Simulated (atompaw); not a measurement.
# Scattering properties, PAW (atompaw) potential for Re (Z = 75)

atompaw 4.2.0.5 input, output lines left out:

```
Re 75
GGA-PBE scalarrelativistic loggrid 2001 logderivrange -8 5 326
6 6 5 4 0 0
6 1 0
5 2 5
0 0 0
c
c
c
c
v
v
c
c
c
v
v
c
c
v
c
2
2.45 2.05 2.40 1.65
n
n
y
0.05
n
custom polynom vanderbiltortho besselshape
3 0 troulliermartins
1.80
1.80
2.20
1.95
2.45
2.45
```

The phase is arctan(r·u′/u) with u = r·R(r), unwrapped; energies in Ry, scanned from -8 to 5 Ry. A pole is an energy at which the radial function vanishes at the test radius. The pseudo phase is shifted by a multiple of π to meet the all-electron one at the reference energy, and phase errors are pseudo minus all-electron; the curves can meet again beyond the range given. Levels narrower than the energy grid can be missing from the lists of poles.

**Question.** For each channel, where are the poles, and over which energies does the pseudopotential scatter like the atom?

**Answer.**

```
channel  radius (bohr)  reference energy (Ry)  poles, all-electron  poles, pseudo  unbroken range about the reference energy with phases within 0.05 rad  phase error 1 Ry above the reference energy (rad)
      s           2.46                  -0.44          -6.23, 2.74    -6.23, 2.84                                                        the whole range                                             +0.003
      p           2.46                  -0.10          -3.33, 4.66    -3.33, 3.01                                                              below 2.0                                             -0.018
      d           2.46                  -0.39                 0.32           0.32                                                              below 3.1                                             +0.000
```

Phases in the s channel:

| E (Ry) | all-electron | pseudo |
| --- | --- | --- |
| -8.00 | 1.410 | 1.410 |
| -7.76 | 1.406 | 1.406 |
| -7.52 | 1.402 | 1.402 |
| -7.28 | 1.396 | 1.397 |
| -7.04 | 1.390 | 1.390 |
| -6.80 | 1.379 | 1.380 |
| -6.56 | 1.357 | 1.357 |
| -6.32 | 1.005 | 1.007 |
| -6.08 | -1.704 | -1.704 |
| -5.84 | -1.735 | -1.734 |
| -5.60 | -1.748 | -1.748 |
| -5.36 | -1.757 | -1.757 |
| -5.12 | -1.765 | -1.765 |
| -4.88 | -1.773 | -1.773 |
| -4.64 | -1.781 | -1.781 |
| -4.40 | -1.790 | -1.789 |
| -4.16 | -1.799 | -1.798 |
| -3.92 | -1.809 | -1.808 |
| -3.68 | -1.820 | -1.820 |
| -3.44 | -1.833 | -1.832 |
| -3.20 | -1.847 | -1.847 |
| -2.96 | -1.864 | -1.863 |
| -2.72 | -1.883 | -1.883 |
| -2.48 | -1.907 | -1.906 |
| -2.24 | -1.935 | -1.934 |
| -2.00 | -1.970 | -1.969 |
| -1.76 | -2.015 | -2.014 |
| -1.52 | -2.075 | -2.074 |
| -1.28 | -2.158 | -2.157 |
| -1.04 | -2.278 | -2.278 |
| -0.80 | -2.464 | -2.463 |
| -0.56 | -2.757 | -2.757 |
| -0.32 | -3.183 | -3.182 |
| -0.08 | -3.638 | -3.637 |
| 0.16 | -3.981 | -3.979 |
| 0.40 | -4.200 | -4.197 |
| 0.64 | -4.340 | -4.337 |
| 0.88 | -4.435 | -4.432 |
| 1.12 | -4.503 | -4.500 |
| 1.36 | -4.555 | -4.551 |
| 1.60 | -4.595 | -4.590 |
| 1.84 | -4.627 | -4.622 |
| 2.08 | -4.654 | -4.649 |
| 2.32 | -4.678 | -4.672 |
| 2.56 | -4.698 | -4.692 |
| 2.80 | -4.717 | -4.709 |
| 3.04 | -4.734 | -4.726 |
| 3.28 | -4.750 | -4.741 |
| 3.52 | -4.765 | -4.755 |
| 3.76 | -4.781 | -4.768 |
| 4.00 | -4.796 | -4.782 |
| 4.24 | -4.811 | -4.795 |
| 4.48 | -4.827 | -4.808 |
| 4.72 | -4.844 | -4.822 |
| 4.96 | -4.863 | -4.837 |

Timing: the atompaw run behind this took 13 s on one thread (processor not recorded).
